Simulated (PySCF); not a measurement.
Ag(PMe3)Br, C₃H₉AgBrP (singlet state).
Structure used (PBE0-D3(BJ)/def2-SVP), in Å, numbered top down from 1:
```
atom  x, y, z in Å
Ag1   -0.1711    0.1833   -2.5646
P2    -0.0132    0.0091   -0.2246
C3     1.3151   -1.0874    0.3873
C4     0.3028    1.5878    0.6407
C5    -1.5133   -0.6369    0.5963
H6     1.3313   -1.1211    1.4877
H7     2.2855   -0.7244    0.0190
H8     1.1602   -2.1021   -0.0070
H9     1.2519    2.0135    0.2845
H10   -0.4997    2.3006    0.4024
H11    0.3528    1.4440    1.7312
H12   -2.3679    0.0118    0.3557
H13   -1.7326   -1.6438    0.2129
H14   -1.3839   -0.6817    1.6888
Br15  -0.3507    0.3711   -4.9664
```

Method used: PySCF 2.14.0, PBE0-D3(BJ)/def2-SVP geometry optimisation, gas phase, def2 core potentials past Kr.

(1) Which atoms are bound to Ag1, and at what distances?

(2) What is the shape at Ag1?

(3) What are the other bond lengths?

(4) Give some angles away from the centre.

(5) What are the rotational constants (commonest isotopes, rigid rotor)?

Results:

(1) 2 atoms: P2 2.352 Å, Br15 2.416 Å. The nearest atom not counted as bound is C5, at 3.53 Å (others tie with it).

(2) Linear: angle 179.5°.

(3) P2–C3, P2–C4, P2–C5 1.828 Å; C3–H6 and 8 like bonds 1.100 Å.

(4) Ag1–P2–C3 115.2°, C3–P2–C4 103.5°.

(5) A = 3584, B = 438.8, C = 438.8 MHz: a prolate symmetric top.

Point group: C3v (every atom within 0.08 Å of its image). Charge 0, singlet. Stationary, but not proved a minimum.

The run took 7.3 min wall on one thread of an Intel Xeon Platinum 8259CL at 2.50 GHz, no GPU, shared host, and the process peaked at 0.73 GiB of memory. This is the geometry optimisation.
